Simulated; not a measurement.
Coupled-cluster diagnostics for Al(PMe2H)F3 (C₂H₇AlF₃P).

Geometry of the singlet (PBE0-D4/def2-SVP):

Cartesian coordinates in Å:
```
Al 0.965 -1.650 -0.999
P 0.187 0.535 -0.297
C -1.632 0.563 -0.380
C 0.631 0.751 1.456
H 0.586 1.747 -0.912
H -1.944 0.526 -1.433
H -2.061 1.450 0.107
H -1.986 -0.353 0.116
H 0.296 -0.154 1.983
H 1.725 0.812 1.542
H 0.168 1.643 1.900
F -0.001 -2.341 0.193
F 2.606 -1.662 -0.704
F 0.459 -1.868 -2.572
```

Correlated methods freeze 15 core orbitals.

**Question.** Estimate the CCSD(T) correlation energy, the shares of MP2 and (T), T1 and the reference's ⟨S²⟩ for: charge 0, singlet, own geometry in def2-SVP; charge 1, doublet, vertical in def2-SVP; and the rough time on 4 threads of Intel Xeon on a shared host.

**Answer.** 
```tsv
state	basis	correlation (eV)	MP2 share (%)	(T) share (%)	T1	⟨S²⟩ (pure)	wall time
charge 0, singlet, own geometry	def2-SVP	-30.277	93.1	2.0	0.011	0.00 (0.00)	40 s
charge 1, doublet, vertical	def2-SVP	-30.024	93.0	2.2	0.020	0.76 (0.75)	3.2 min
```
Customary marks for T1 are 0.02 (closed shells), 0.045 (open shells) and about 0.05 (3d metals). T1 stays under 0.02 throughout.
